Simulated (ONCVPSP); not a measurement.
**PBE ONCV dataset for Lu (Z = 71), scalar-relativistic all-electron reference.**

ONCVPSP 4.0.1 input, shortened (lines: element, Z, core and valence counts, functional; n l f; lmax; l rc ep ncon nbas qcut; lloc lpopt rc5 dvloc0; l nproj debl; icmod fcfact rcfact), PBE, scalar-relativistic:

```
  Lu 71.00   10    4        4      upf
    1    0    2.00
    2    0    2.00
    2    1    6.00
    3    0    2.00
    3    1    6.00
    3    2   10.00
    4    0    2.00
    4    1    6.00
    4    2   10.00
    4    3   14.00
    5    0    2.00
    5    1    6.00
    5    2    1.00
    6    0    2.00
    2
    0    2.25    0.00    4    8    6.70
    1    1.75    0.00    4    7   10.00
    2    3.30    0.00    4    8    4.90
    4    1    1.30    2.00
    0    2    1.70
    1    2    1.90
    2    2    3.70
    3    6.00    1.65
```

All-electron outer shells of the reference configuration (PBE, scalar-relativistic, ld1.x):

```
shell  level (eV)  outermost node (bohr)  outermost maximum (bohr)
   5s      -61.06                   0.57                      1.04
   5p      -31.66                   0.61                      1.19
   4f       -9.62                      –                      0.47
   6s       -4.66                   1.41                      3.08
   5d       -1.75                   0.68                      1.84
```

Results:

```
Cutoffs needed             : 28 Ha and 34 Ha (the cutoffs (Ha) at which the residual kinetic energy of the hardest occupied pseudo-wave falls to 1 and 0.1 mHa per electron)
Ghost test                 : no bound ghost flagged; no localised positive-energy state flagged
Configuration tests        : 1 of 4 tests not solved or not reliable
rms error of d²Exc/dni dnj : 7.87 mHa without and 3.54 mHa with the model core
```

Generation and tests took about 7.2 s on one core of a shared server CPU.
